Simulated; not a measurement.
Gas-phase electronic energies from the program, PBE0-D4/def2-TZVP geometries. CCSD(T)/CBS is the MP2 limit (def2-TZVPP, def2-QZVPP) plus CCSD(T) − MP2 in def2-TZVPP, frozen cores. This one scheme is used for every species. Each species was taken in one conformer, which may not be the lowest.

`C[SiH2]B[SiH3]` + NH₃ → `C[SiH2]BN` + SiH₄  (cleavage of the B–Si bond)

`C[SiH2]B[SiH3]`:

Cartesian coordinates in Å:
```
C 1.772 -0.339 0.741
Si 0.797 1.177 0.224
B -0.957 0.803 -0.675
Si -1.879 -0.974 -0.577
H 1.169 -0.989 1.379
H 2.082 -0.918 -0.132
H 2.671 -0.057 1.295
H 1.659 2.082 -0.592
H 0.387 1.952 1.441
H -1.470 1.684 -1.303
H -1.307 -1.748 -1.723
H -3.357 -0.937 -0.743
H -1.565 -1.735 0.665
```

NH₃:

```xyz
4

N     0.196   -0.202   -0.016
H    -0.736   -0.569   -0.163
H     0.197    0.251    0.889
H     0.344    0.520   -0.710
```

`C[SiH2]BN`:

Cartesian coordinates in Å:
```
C 1.487 1.278 -0.488
Si -0.247 0.839 0.096
B -0.407 -1.092 0.655
N -1.365 -1.922 0.092
H 1.767 0.682 -1.360
H 1.556 2.333 -0.762
H 2.217 1.083 0.301
H -1.223 1.152 -0.997
H -0.604 1.730 1.242
H 0.317 -1.577 1.482
H -1.480 -2.890 0.348
H -2.019 -1.615 -0.609
```

SiH₄:

Z-matrix (Å, degrees):
```
Si
H 1 1.485
H 1 1.485 2 109.5
H 1 1.485 2 109.5 3 -120.0
H 1 1.485 2 109.5 3 120.0
```

```
             level  ΔE (eV)
CCSD(T)/def2-TZVPP    -1.67
      HF/CBS(def2)    -1.72
```

(1) What does CCSD(T)/CBS give? (Estimate.)

Largest T1 diagnostic among the species: 0.013.

Results:

(1) The calculation gave: -1.63 eV. The listed levels differ from it by -0.04, -0.09 eV.

The D4 term adds +0.05 eV with B3LYP and +0.03 eV with PBE0; it sums over pairs of atoms, weighted by their polarisabilities, and B3LYP, whose exchange is more repulsive, gets the larger term.

B3LYP here is the variant with VWN-RPA as its local correlation; programs differ in this.

CCSD(T)/CBS has its own doubt, a few kJ/mol and more with outer-core shells, so smaller differences from it don't rank the levels.

Wall-clock times of runs on species here (4 to 13 atoms): PBE0-D4/def2-TZVPP single point (4 runs), 0.45 to 4.9 s each on 2 to 4 threads; CCSD(T)/def2-QZVPP single point (2 runs), 10 to 12 s each on 2 threads; PBE0-D4/def2-TZVP relaxation (4 runs), 2 s to 2.1 min each on 2 to 4 threads; CCSD(T)/def2-TZVPP single point (4 runs), 1 s to 10 min each on 2 to 4 threads. They ran on various AMD EPYC and Arm Neoverse processors (where recorded). Some hosts were shared with other jobs. The program was a development build.
